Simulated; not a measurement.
Reactions of C2H10NPSi, SMILES `CCN([SiH3])P`.

Isolated molecules relaxed with PBE0-D4/def2-TZVP; ΔE leaves out vibrations. CBS: MP2 limit from def2 TZ/QZ plus the TZ coupled-cluster correction, frozen cores. This one scheme is used for every species, atoms too. No spin–orbit coupling; open shells (•) take unrestricted orbitals. Spin–orbit coupling would lower the free atoms: a little for C, Si. Elements past krypton have def2 core potentials. Bonds to Sb, Se are less sure, by a few kJ/mol each and by 10 to 20 or more in all where they break to atoms, as the def2 sets lack core-valence functions. Scalar relativity is left out up to krypton. One conformer a species, not always the lowest.

Task: Order these by ΔE at CCSD(T)/CBS, lowest first. (Estimate.)
A. `CCN([SiH3])P` + `OC(F)F` → `CCOC(F)F` + `[SiH3]NP`
B. `CCN([SiH3])P` → 2 C• + 10 H• + N• + P• + Si•
C. `CCN([SiH3])P` + `[OH][SbH2]` → `P[O][SbH2]` + `CCN[SiH3]`
D. `CCN([SiH3])P` + H₂Se → `P[SeH]` + `CCN[SiH3]`
E. `CCN([SiH3])P` + `N=C=CO` → `CCN=C=CO` + `[SiH3]NP`
F. `CCN([SiH3])P` → `C[SiH](C)NP`

Result: F (-1.25 eV), D (-0.28 eV), E (-0.16 eV), C (0.00 eV), A (+0.14 eV), B (+53.13 eV).

Largest T1 diagnostic: 0.015, for `P[O][SbH2]`.

Wall times of runs on species here: PBE0-D4/def2-TZVP vibrational analysis (9 runs), 4.5 s to 5 min each. They ran on 2 to 4 threads of various AMD EPYC, Arm Neoverse and Intel Xeon processors (where recorded). Some shared hosts; development build.
